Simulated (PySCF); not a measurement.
Intended: CH3Mg, doublet, geometry from GFN2-xTB (such geometries of metal compounds can be far from the true shape) (the spin is typed, not shown lowest), BLYP/def2-SVP (PySCF).

PySCF was given this input:
```python
from pyscf import gto, scf, dft

mol = gto.Mole()
mol.atom = '''
Mg
C  1 2.179261
H  2 1.095743 1 1.936466
H  2 1.095743 3 107.951412 1 121.771497
H  2 1.095743 4 107.951412 3 -116.457006
'''
mol.basis = 'def2-svp'
mol.charge = 0
mol.spin = 1
mol.verbose = 4
mol.build()

mf = dft.UKS(mol)
mf.xc = 'blyp'
mf.kernel()
```

Output, abridged:

```
PySCF version 2.14.0

[INPUT] verbose = 4
[INPUT] num. atoms = 5
[INPUT] num. electrons = 21
[INPUT] charge = 0
[INPUT] spin (= nelec alpha-beta = 2S) = 1
[INPUT] symmetry False subgroup None
[INPUT] Mole.unit = angstrom
[INPUT] Symbol           X                Y                Z      unit          X                Y                Z       unit  Magmom
[INPUT]  1 Mg     0.000000000000   0.000000000000   0.000000000000 AA    0.000000000000   0.000000000000   0.000000000000 Bohr   0.0
[INPUT]  2 C      2.179261000000   0.000000000000   0.000000000000 AA    4.118206443946   0.000000000000   0.000000000000 Bohr   0.0
[INPUT]  3 H      1.084143765846   0.000000000000   0.037026551382 AA    2.048734797103   0.000000000000   0.069970041449 Bohr   0.0
[INPUT]  4 H      2.535334099118   0.886201538736   0.537132667853 AA    4.791087081605   1.674678199380   1.015033634799 Bohr   0.0
[INPUT]  5 H      2.535334094804  -0.886201541371   0.537132666366 AA    4.791087073451  -1.674678204359   1.015033631989 Bohr   0.0

nuclear repulsion = 37.5627244685349
number of shells = 23
number of NR pGTOs = 81
number of NR cGTOs = 47
basis = def2-svp
ecp = {}

******** <class 'pyscf.dft.uks.UKS'> ********
method = UKS
initial guess = minao
damping factor = 0
level_shift factor = 0
DIIS = <class 'pyscf.scf.diis.CDIIS'>
diis_start_cycle = 1
diis_space = 8
diis_damp = 0
SCF conv_tol = 1e-09
SCF conv_tol_grad = None
SCF max_cycles = 50
direct_scf = True
direct_scf_tol = 1e-13
number electrons alpha = 11  beta = 10
XC library pyscf.dft.libxc version 7.1.2
    S. Lehtola, C. Steigemann, M. J. T. Oliveira, and M. A. L. Marques,  SoftwareX 7, 1–5 (2018)
XC functionals = blyp
    A. D. Becke,  Phys. Rev. A 38, 3098 (1988)
    C. Lee, W. Yang, and R. G. Parr,  Phys. Rev. B 37, 785 (1988)
    B. Miehlich, A. Savin, H. Stoll, and H. Preuss,  Chem. Phys. Lett. 157, 200 (1989)
radial grids:
    Treutler-Ahlrichs [JCP 102, 346 (1995); DOI:10.1063/1.469408] (M4) radial grids

becke partition: Becke, JCP 88, 2547 (1988); DOI:10.1063/1.454033
pruning grids: <function nwchem_prune>
grids dens level: 3
symmetrized grids: False
atomic radii adjust function: <function treutler_atomic_radii_adjust>
small_rho_cutoff = 0
Set gradient conv threshold to 3.16228e-05
tot grids = 62128
init E= -239.83909572872

cycle= 1 E= -239.464066490868  delta_E= 0.375  |g|= 0.421  |ddm|= 1.61
cycle= 2 E= -238.382930355194  delta_E= 1.08  |g|= 1.04  |ddm|=  1.9
cycle= 3 E= -239.575548583533  delta_E= -1.19  |g|= 0.109  |ddm|= 1.69
cycle= 4 E= -239.532423937051  delta_E= 0.0431  |g|= 0.233  |ddm|= 0.881
cycle= 5 E= -239.591044388968  delta_E= -0.0586  |g|= 0.0317  |ddm|= 0.498
cycle= 6 E= -239.592026206581  delta_E= -0.000982  |g|= 0.0106  |ddm|= 0.0752
cycle= 7 E= -239.592138709294  delta_E= -0.000113  |g|= 0.00153  |ddm|= 0.0228
cycle= 8 E= -239.592138378707  delta_E= 3.31e-07  |g|= 0.00238  |ddm|= 0.00825
cycle= 9 E= -239.592143644924  delta_E= -5.27e-06  |g|= 0.000964  |ddm|= 0.00359
cycle= 10 E= -239.592144638161  delta_E= -9.93e-07  |g|= 0.000361  |ddm|= 0.00263
cycle= 11 E= -239.592144763913  delta_E= -1.26e-07  |g|= 0.000105  |ddm|= 0.000642
cycle= 12 E= -239.592144774012  delta_E= -1.01e-08  |g|= 1.43e-05  |ddm|= 0.000179
cycle= 13 E= -239.592144774332  delta_E= -3.2e-10  |g|= 4.15e-06  |ddm|= 6.72e-05
Extra cycle  E= -239.592144773892  delta_E= 4.4e-10  |g|= 2.22e-05  |ddm|= 5.77e-05
converged SCF energy = -239.592144773892  <S^2> = 0.75283276  2S+1 = 2.0028308
```

Problem. Why isn't this the intended calculation, and what should change?

Solution. The angle in row 3 of the Z-matrix is in radians. The run ends without an error, but with the wrong result: -239.59214 Eh against -239.82205 Eh for the correct input (144.3 kcal/mol). Signs: nuclear repulsion 37.56 Eh in place of 33.96 Eh. Mend: give it in degrees.
```diff
 C  1 2.179261
-H  2 1.095743 1 1.936466
+H  2 1.095743 1 110.951332
 H  2 1.095743 3 107.951412 1 121.771497
```
